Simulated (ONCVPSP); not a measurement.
# Pseudopotential generation for tin: ONCV, PBE, fully relativistic.

ONCVPSP 4.0.1 input, shortened (lines: element, Z, core and valence counts, functional; n l f; lmax; l rc ep ncon nbas qcut; lloc lpopt rc5 dvloc0; l nproj debl; icmod fcfact rcfact), PBE, fully relativistic:

```
  Sn 50.00    9    2        4      upf
    1    0    2.00
    2    0    2.00
    2    1    6.00
    3    0    2.00
    3    1    6.00
    3    2   10.00
    4    0    2.00
    4    1    6.00
    4    2   10.00
    5    0    2.00
    5    1    1.50
    2
    0    2.05    0.00    4    7    3.50
    1    2.40    0.00    4    7    2.80
    2    2.25    0.12    4    8    4.10
    4    5    2.00    0.00
    0    2    2.90
    1    2    2.50
    2    2    0.50
    2    0.20    0.95
```

Open shells are filled in proportion to 2j + 1.

All-electron outer shells of the reference configuration (PBE, scalar-relativistic, ld1.x):

```
shell  level (eV)  outermost node (bohr)  outermost maximum (bohr)
   4p      -93.48                   0.41                      0.79
   4d      -29.61                   0.39                      0.88
   5s      -14.02                   0.98                      1.99
   5p       -6.83                   1.09                      2.49
```

(1) Does the generator finish with these settings?

Results:

(1) No. ONCVPSP 4.0.1 stopped with "ERROR pspot: first pseudo wave function has node, program will stop": the optimised pseudo-wave of the first projector has a node, so the radial equation cannot be inverted for a potential. It happened in the s channel.

Run time: the ONCVPSP run behind this lasted 0.36 s of wall time on one thread (processor not recorded).
